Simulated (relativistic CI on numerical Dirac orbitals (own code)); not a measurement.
## Bh5+ (6d2) in a crystal field

Calculated by Dirac-Coulomb-Breit CI, separate exchange-only KLI orbitals for each configuration, model QED (radiative potential, 1s self-energy scaled to tabulated hydrogen-like ionisation energies), valence Slater integrals scaled by 0.7, one configuration in a parametric crystal field (own radial code).

Field parameters in Wybourne normalisation: D3d B²₀ = −7Dσ, B⁴₀ = −14Dq − 21Dτ, B⁴₃ = −14√(10/7) Dq; Oh B⁴₀ = 21Dq, B⁴₄ = √(5/14) B⁴₀. The field is a parameter set, without covalency.

S and J are read from ⟨S²⟩ = S(S + 1) and ⟨J²⟩ = J(J + 1) of each level; they are not fictitious spins.

Oh, 10Dq = 27100 cm⁻¹, the lowest 16 levels:

```tsv
E (cm⁻¹)	Degeneracy	Irrep	S	J
0.0	2	E	0.91	2.37
817	3	T2	0.89	2.41
10390	1	A1	0.81	2.71
12095	3	T1	0.99	3.14
16979	3	T2	0.41	3.28
18133	2	E	0.32	2.97
31185	1	A1	0.69	3.27
32572	1	A2	1.00	3.00
34384	3	T2	0.93	2.78
36000	3	T1	0.94	3.17
36830	2	E	0.94	3.34
40388	3	T2	0.56	3.01
40414	1	A1	0.71	2.42
40433	3	T1	0.87	2.49
48890	2	E	0.94	3.02
50960	3	T1	0.42	3.90
```

D3d, 10Dq = 28450, Dσ = 530, Dτ = -430 cm⁻¹, the lowest 10 levels:

```csv
E (cm⁻¹),Degeneracy,Irrep,S,J
0.0,2,E,0.92,2.38
366,1,A1,0.91,2.42
1420,2,E,0.86,2.41
10616,1,A1,0.81,2.70
12348,2,E,0.99,3.16
12505,1,A2,0.99,3.06
16880,2,E,0.45,3.22
17683,1,A1,0.37,3.34
18472,2,E,0.32,3.01
31536,1,A1,0.69,3.25
```

Oh, 10Dq = 35450 cm⁻¹, the lowest 10 levels:

```
E (cm⁻¹)  Degeneracy  Irrep     S     J
     0.0           2      E  0.91  2.45
     678           3     T2  0.89  2.48
    9795           1     A1  0.82  2.86
   11447           3     T1  0.99  3.16
   16723           3     T2  0.33  3.28
   17547           2      E  0.29  3.03
   31583           1     A1  0.53  3.20
   39903           1     A2  1.00  3.00
   41408           3     T2  0.96  2.83
   43167           3     T1  0.94  3.15
```

The free-ion ground term has S = 1. Every field shown keeps that spin.

Levels of this model without a field, named by their leading LS term (the scale mimics covalency, so terms lie below those of the real free ion): 3F_2 0, 3P_0 12259, 3F_3 14796, 3P_2 21134, 3F_4 22092, 3P_1 23033, 1G_4 35564, 3P_2 38941 cm⁻¹.
